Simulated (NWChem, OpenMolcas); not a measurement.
# Exact exchange and the HOMO–LUMO gap of C3H7B

C3H7B has 11 atoms, charge 0, and is taken as a singlet. As SMILES, `C=CBC`. The coordinates come from a PBE0-D4/def2-TZVP relaxation. This is one conformer, not always the lowest.

The HOMO–LUMO gap y, in eV, basis 6-31G(d); a is the functional's share of exact exchange. Programs: NWChem 7.3.0, OpenMolcas 26.06.

```
functional     program     a  y (eV)
    revPBE  OpenMolcas     0    4.63
    r2SCAN  OpenMolcas     0    5.06
     B3LYP      NWChem   0.2    6.26
      PBE0  OpenMolcas  0.25       ?
     BHLYP  OpenMolcas   0.5    8.76
```

**Question.** Fit y = c + s·a to the known rows and predict PBE0.

**Answer.** 
1. Means of the 4 rows: a = 0.1750, y = 6.178.
2. Σ(Δa)² = 0.1675, Σ(Δa·Δy) = 1.3077, so the slope is 1.3077/0.1675 = 7.8072.
3. Intercept: 6.178 − (7.8072) × 0.1750 = 4.812. The largest residual of the fit is 0.25.
4. PBE0: 4.812 + (7.8072) × 0.25 = 6.76 eV.

The run gave 6.70 eV, so the prediction is off by +0.06 eV, within the largest residual. Exact exchange lowers occupied levels and raises empty ones. The rows mix families of semi-local functionals, which the line can't see.

Wall time of the runs with 11 atoms in the input: NWChem, 35 s on one thread of Intel Xeon at 2.6 GHz (Ice Lake). Each time covers all that its run computed. The hosts were shared, so the times are rough.
